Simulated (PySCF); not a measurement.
Spectra and structures to be paired. Theory: TDDFT CAM-B3LYP/def2-SVPD, vertical, gas phase, core orbitals frozen in the response in PySCF. Geometries: PBE0-D3(BJ)/def2-SVP; one conformer of each isolated species. Triplets are in the Tamm–Dancoff approximation.

A. `C1=Cc2ccccc2[SiH2]1`
B. `C#CC(C)C`
C. `[H]/N=C/C#N`
D. `O=C(NCCCC)C`
E. `C=C/C=C/C`

Lowest singlet levels (six at most, fewer where fewer were computed) with oscillator strengths:

1. 275 nm (f 0.092); 250 nm (f 0.013); 207 nm (f 0.001); 205 nm (f 0.596); 196 nm (f 0.171); 193 nm (f 0.000); T1 3.04 eV
2. 260 nm (f 0.001); 200 nm (f 0.000); 185 nm (f 0.174); 163 nm (f 0.006); 163 nm (f 0.009); 162 nm (f 0.003); T1 3.89 eV
3. 190 nm (f 0.000); 183 nm (f 0.004); 183 nm (f 0.001); 165 nm (f 0.053); 164 nm (f 0.062); 149 nm (f 0.043); T1 5.37 eV
4. 214 nm (f 0.001); 185 nm (f 0.005); 174 nm (f 0.010); 172 nm (f 0.202); 159 nm (f 0.014); 158 nm (f 0.019); T1 5.31 eV
5. 214 nm (f 0.832); 190 nm (f 0.002); 186 nm (f 0.001); 179 nm (f 0.015); 172 nm (f 0.001); 165 nm (f 0.001); T1 3.14 eV

Task: Which spectrum belongs to which structure?

Result: 1 = A, 2 = C, 3 = B, 4 = D, 5 = E.
- A: S1 at 4.50 eV, HOMO→LUMO (90%); Löwdin shares by element: HOMO carbon 64% or more (atoms not listed hold the other 36%); LUMO carbon 56% or more (atoms not listed hold the other 44%); HOMO -7.79 and LUMO -0.38 eV; point group Cs, 1 of its 6 listed states under f = 0.0005.
- B: S1 at 6.53 eV, HOMO→LUMO+5 (20%), HOMO→LUMO+2 (19%), HOMO-1→LUMO+3 (14%); Löwdin shares by element: HOMO carbon 87% or more, hydrogen 4% or more; LUMO carbon 50% or more (atoms not listed hold the other 50%); HOMO -9.03 and LUMO 1.29 eV; point group Cs, 1 of its 6 listed states under f = 0.0005.
- C: S1 at 4.76 eV, HOMO→LUMO (98%); Löwdin shares by element: HOMO nitrogen 64% or more, carbon 16% or more, hydrogen 14%; LUMO nitrogen 50%, carbon 43%; HOMO -10.58 and LUMO -1.24 eV; point group Cs, 1 of its 6 listed states under f = 0.0005.
- D: S1 at 5.79 eV, HOMO-1→LUMO+3 (50%), HOMO-1→LUMO+1 (23%), HOMO→LUMO+3 (8%); Löwdin shares by element: HOMO nitrogen 39%, oxygen 29%, carbon 16% or more (atoms not listed hold the other 17%); LUMO hydrogen 24% or more, carbon 23% or more (atoms not listed hold the other 53%); HOMO -8.71 and LUMO 1.07 eV.
- E: S1 at 5.79 eV, HOMO→LUMO (98%); Löwdin shares by element: HOMO carbon 83% or more (atoms not listed hold the other 17%); LUMO carbon 79% or more (atoms not listed hold the other 21%); HOMO -7.69 and LUMO 0.43 eV; point group Cs.
D and E have S1 within 0.01 eV of each other; their strongest listed levels stand at 7.22 eV (f 0.202) and 5.79 eV (f 0.832).

Cost: 5 timed runs behind this (TDDFT CAM-B3LYP/def2-SVPD; inputs of 6 to 21 atoms) took 27 s to 5.3 min of wall time each (median 55 s), on one thread of Arm Neoverse V1 (where recorded). Some hosts were shared, so the times are rough.
